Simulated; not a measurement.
Neutral neptunium, 93 electrons, occupied as [Rn] 5f4 6d1 7s2 (the NIST ground configuration).

Method: scalar-relativistic Kohn-Sham, B86b exchange with PBE correlation, spin-polarised, spherical densities, point nucleus; open shells are filled with parallel spins first (spin-orbit coupling, left out, can overturn this in heavy ions); computed with a radial shooting solver on a logarithmic mesh with Libxc functionals.

Energy parts (eV):
| part | energy |
|---|---|
| total | -782849.76 |
| kinetic | 926389.98 |
| electron-nucleus | -1986827.57 |
| Hartree | 290731.96 |
| exchange-correlation | -13144.12 |

Orbitals (lengths in bohr, moments of r in powers of bohr):
| orbital | occ. | eigenvalue (eV) | <r^4> |
|---|---|---|---|
| 1s up | 1 | -119238.7 | 1.840e-07 |
| 1s down | 1 | -119238.7 | 1.840e-07 |
| 2s up | 1 | -22387.22 | 0.00002509 |
| 2s down | 1 | -22387.20 | 0.00002509 |
| 2p up | 3 | -18512.31 | 0.00002316 |
| 2p down | 3 | -18512.29 | 0.00002316 |
| 3s up | 1 | -5673.410 | 0.0008848 |
| 3s down | 1 | -5673.034 | 0.0008847 |
| 3p up | 3 | -4601.341 | 0.001067 |
| 3p down | 3 | -4600.947 | 0.001067 |
| 3d up | 5 | -3690.724 | 0.0008248 |
| 3d down | 5 | -3690.415 | 0.0008247 |
| 4s up | 1 | -1456.092 | 0.01779 |
| 4s down | 1 | -1455.840 | 0.01779 |
| 4p up | 3 | -1106.262 | 0.02489 |
| 4p down | 3 | -1106.056 | 0.02489 |
| 4d up | 5 | -760.7881 | 0.03121 |
| 4d down | 5 | -760.5615 | 0.03118 |
| 4f up | 7 | -396.6382 | 0.03541 |
| 4f down | 7 | -396.2733 | 0.03532 |
| 5s up | 1 | -326.2810 | 0.3179 |
| 5s down | 1 | -325.0168 | 0.3156 |
| 5p up | 3 | -217.8551 | 0.5274 |
| 5p down | 3 | -216.1617 | 0.5226 |
| 5d up | 5 | -105.3565 | 1.077 |
| 5d down | 5 | -103.2172 | 1.068 |
| 5f up | 4 | -5.0977 | 14.37 |
| 5f down | 0 | -2.7871 | 20.22 |
| 6s up | 1 | -50.8135 | 7.562 |
| 6s down | 1 | -48.4173 | 7.733 |
| 6p up | 3 | -24.7150 | 18.93 |
| 6p down | 3 | -22.7057 | 20.01 |
| 6d up | 1 | -2.6588 | 278.7 |
| 6d down | 0 | -1.6330 | 485.4 |
| 7s up | 1 | -4.5707 | 473.6 |
| 7s down | 1 | -3.8917 | 579.8 |

The highest occupied level is 6d up at -2.659 eV. The configuration is held as typed, so some empty levels lie below it. The density falls to 0.001 e/bohr^3 at r = 5.31 bohr. For comparison, the ionisation energy in NIST's Atomic Spectra Database is 6.266 eV (measured). In exact Kohn-Sham theory the highest level is minus the ionisation energy, but local and semilocal functionals leave it too shallow, through self-interaction and a potential that decays too fast; potentials with the right tail come closer. Spin moment in Bohr magnetons: 5. Summed over all electrons, <r^2> = 102.3 bohr^2, which gives a Langevin (diamagnetic) susceptibility term of -81 x 10^-6 cm^3/mol.

Cost: the calculation behind this took 0.51 s (wall time) on one thread (processor not recorded).
